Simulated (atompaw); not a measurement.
neptunium PAW (atompaw): all-electron and pseudo phase curves

Np, PAW, made with atompaw 4.2.0.5 (PBEsol, scalar-relativistic). Core [Rn], reference 5f4 6d1 7s0 7p0 (charge +2). Waves: 7s (bound, empty): rc 3.00 bohr; 7s channel at 0.05 Ry: rc 2.95 bohr; 7p (bound, empty): rc 3.00 bohr; 7p channel at 2.15 Ry: rc 3.00 bohr; 6d (bound): rc 3.00 bohr; 6d channel at 1.15 Ry: rc 3.00 bohr; 5f (bound): rc 1.70 bohr; 5f channel at 0.5 Ry: rc 3.00 bohr. Local part: bessel scheme, radius 2.90 bohr. Core correction: smooth core density matched at 1.60 bohr. Augmentation charge: sinc compensation charge, radius 2.30 bohr; PAW radius 3.00 bohr; waves and projectors: custom polynom2 7 10 vanderbiltortho.

The phase is arctan(r·u′/u) with u = r·R(r), unwrapped; energies in Ry, scanned from -3 to 5 Ry. A pole is an energy at which the radial function vanishes at the test radius. The pseudo phase is shifted by a multiple of π to meet the all-electron one at the reference energy, and phase errors are pseudo minus all-electron; the curves can meet again beyond the range given. Levels narrower than the energy grid can be missing from the lists of poles.

Q: For each channel, where are the poles, and over which energies does the pseudopotential scatter like the atom?

A:

```csv
channel,radius (bohr),reference energy (Ry),"poles, all-electron","poles, pseudo",unbroken range about the reference energy with phases within 0.05 rad,phase error 1 Ry above the reference energy (rad)
s,3.02,-1.11,1.36,"0.66, 1.46",below 0.6,-0.000
p,3.02,-0.74,"-2.53, 3.15","-0.86, 3.23",-0.8 to -0.2,+0.184
d,3.02,-1.05,-0.16,-0.16,below 2.3,+0.001
f,3.02,-1.29,"-1.20, 2.87","-1.20, 2.98",below 4.3,+0.001
```

Note: ghost state, extra bound levels that the all-electron valence spectrum of the same l lacks: p at -11.9 eV. A true bound ghost makes a file unfit for plane-wave use.

Phases in the d channel:

```json
{"E (Ry)": "-3.00", "all-electron": "1.311", "pseudo": "1.312"}
{"E (Ry)": "-2.52", "all-electron": "1.257", "pseudo": "1.259"}
{"E (Ry)": "-2.04", "all-electron": "1.150", "pseudo": "1.152"}
{"E (Ry)": "-1.56", "all-electron": "0.809", "pseudo": "0.812"}
{"E (Ry)": "-1.08", "all-electron": "-0.763", "pseudo": "-0.763"}
{"E (Ry)": "-0.60", "all-electron": "-1.415", "pseudo": "-1.415"}
{"E (Ry)": "-0.12", "all-electron": "-1.580", "pseudo": "-1.579"}
{"E (Ry)": "0.36", "all-electron": "-1.670", "pseudo": "-1.670"}
{"E (Ry)": "0.84", "all-electron": "-1.750", "pseudo": "-1.750"}
{"E (Ry)": "1.32", "all-electron": "-1.855", "pseudo": "-1.854"}
{"E (Ry)": "1.80", "all-electron": "-2.056", "pseudo": "-2.052"}
{"E (Ry)": "2.28", "all-electron": "-2.688", "pseudo": "-2.641"}
{"E (Ry)": "2.76", "all-electron": "-3.929", "pseudo": "-3.851"}
{"E (Ry)": "3.24", "all-electron": "-4.364", "pseudo": "-4.323"}
{"E (Ry)": "3.72", "all-electron": "-4.515", "pseudo": "-4.486"}
{"E (Ry)": "4.20", "all-electron": "-4.592", "pseudo": "-4.567"}
{"E (Ry)": "4.68", "all-electron": "-4.641", "pseudo": "-4.617"}
```

The phases are scanned on a grid, which can step over a narrow ghost, so a range of agreement may be shorter than given.

Run time: the atompaw run behind this took 8.7 s (wall time) on one thread (processor not recorded).
